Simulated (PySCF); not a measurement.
# Assigning NMR signals

Atoms are numbered as in `[CH:1]#[C:2][CH:3]1[CH:4]=[CH:5][CH:6]=[CH:7][CH:8]=[CH:9]1` (H(Xn): hydrogen on atom n).

Computed data (PySCF): GFN2-xTB geometry, σ from GIAO-PBE0/pcSseg-1. Equivalent nuclei averaged, no solvent model, non-relativistic, single conformer.

References, each an isolated molecule treated in the same way: 13C (186.93 ppm) and 1H (31.72 ppm) vs TMS.

Q: Assign these signals to the numbered atoms. 13C{1H} NMR (computed): δ 137.5, 130.1, 127.5, 91.9, 74.9, 33.8.

A: 
137.5 → C6/C7, alkene CH: the olefinic region
130.1 → C5/C8, alkene CH
127.5 → C4/C9, alkene CH
91.9 → C2, alkyne carbon: the triple bond shields along its axis, which puts it between sp3 and sp2 carbons
74.9 → C1, terminal alkyne carbon: the triple bond shields along its axis, which puts it between sp3 and sp2 carbons
33.8 → C3, allylic sp3 CH: saturated and bonded to C and H only

Q: Assign these signals to the numbered atoms. 1H NMR (600 MHz, computed): δ 7.14 (m, 2H), 6.57 (m, 2H), 5.38 (m, 2H), 1.81 (m, 1H), 1.59 (d, 1H).

A: 
| δ (ppm) | atoms | environment | reason |
| --- | --- | --- | --- |
| 7.14 | H(C6)/H(C7) | hydrogen on an alkene CH | attached to an sp2 carbon and in the plane of the double bond |
| 6.57 | H(C5)/H(C8) | hydrogen on an alkene CH | – |
| 5.38 | H(C4)/H(C9) | hydrogen on an alkene CH | – |
| 1.81 | H(C3) | hydrogen on an allylic sp3 CH | allylic position |
| 1.59 | H(C1) | hydrogen on a terminal alkyne carbon | it lies on the axis of the triple bond, in its shielding cone |

Shifts are as computed. Against solution values, carbons near 30 ppm lie about +3 ppm off and those near 130 ppm about +5 ppm. Of 1211 compounds with measured shifts, 218 miss one by over three times the rms of a fit or turn the order of signals round; such compounds aren't used in these exercises. Multiplicities follow the n + 1 count of equivalent neighbours, as no J values were calculated; m marks all less simple cases, F and P coupling included.

The PBE0/pcSseg-1 NMR shielding run behind this (17 atoms in its input) took 25 s on one thread of Arm Neoverse V2, with a peak memory of 0.86 GiB. The host was shared with other jobs, which can slow a run.
